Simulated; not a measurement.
`[OH][Ge]([F])([F])[F]` and `OC(F)(F)F` differ in one element.

PBE0-D4/def2-TZVP geometries, multiplicity 1. Each molecule was computed in one conformer, which needn't be the lowest.

Scalar relativity is left out up to krypton.

```tsv
property	`[OH][Ge]([F])([F])[F]`
HOMO–LUMO gap (PBE/def2-TZVPP) / eV	6.45
LUMO energy (ωB97M-V/def2-TZVPP) / eV	0.73
HOMO energy (PBE0/def2-TZVPP) / eV	-10.70
HOMO energy (ωB97M-V/def2-TZVPP) / eV	-13.21
size of the dipole moment (B3LYP/def2-TZVPP) / D	2.23
HOMO–LUMO gap (PBE0/def2-TZVPP) / eV	9.45
```

(1) Give the same properties after the change, and the shifts. (Best estimate.)

Answers

(1) The calculation gave: 
```json
{"property": "HOMO–LUMO gap (PBE/def2-TZVPP) / eV", "`OC(F)(F)F`": "8.37", "shift": "1.92"}
{"property": "LUMO energy (ωB97M-V/def2-TZVPP) / eV", "`OC(F)(F)F`": "2.12", "shift": "1.39"}
{"property": "HOMO energy (PBE0/def2-TZVPP) / eV", "`OC(F)(F)F`": "-10.57", "shift": "0.13"}
{"property": "HOMO energy (ωB97M-V/def2-TZVPP) / eV", "`OC(F)(F)F`": "-13.09", "shift": "0.12"}
{"property": "size of the dipole moment (B3LYP/def2-TZVPP) / D", "`OC(F)(F)F`": "1.98", "shift": "-0.25"}
{"property": "HOMO–LUMO gap (PBE0/def2-TZVPP) / eV", "`OC(F)(F)F`": "11.27", "shift": "1.82"}
```

With PBE0 the HOMO rises by 0.13 eV and the LUMO rises by 1.95 eV, so the gap widens by about 1.82 eV. PBE moves the HOMO by 0.23 eV and ωB97M-V by 0.12 eV. Dipoles are sizes alone; their direction can turn.

B3LYP here is the variant with VWN-RPA as its local correlation; programs differ in this.

Positive LUMOs are unbound, so they and the gaps depend on the basis.

Wall times of runs on species here (6 atoms): PBE0-D4/def2-TZVPP single point (2 runs), 1.6 to 1.8 s each; B97M-V/def2-TZVPP single point (2 runs), 3.9 to 4.7 s each; wB97M-V/def2-TZVPP single point (2 runs), 5.5 to 6.5 s each; PBE0-D4/def2-TZVP relaxation (2 runs), 16 to 19 s each; PBE0-D4/def2-TZVP vibrational analysis (2 runs), 59 to 60 s each. They ran on 2 to 4 threads of Arm Neoverse V1 (where recorded). Some hosts were shared, so the times are rough. The program was a development build.
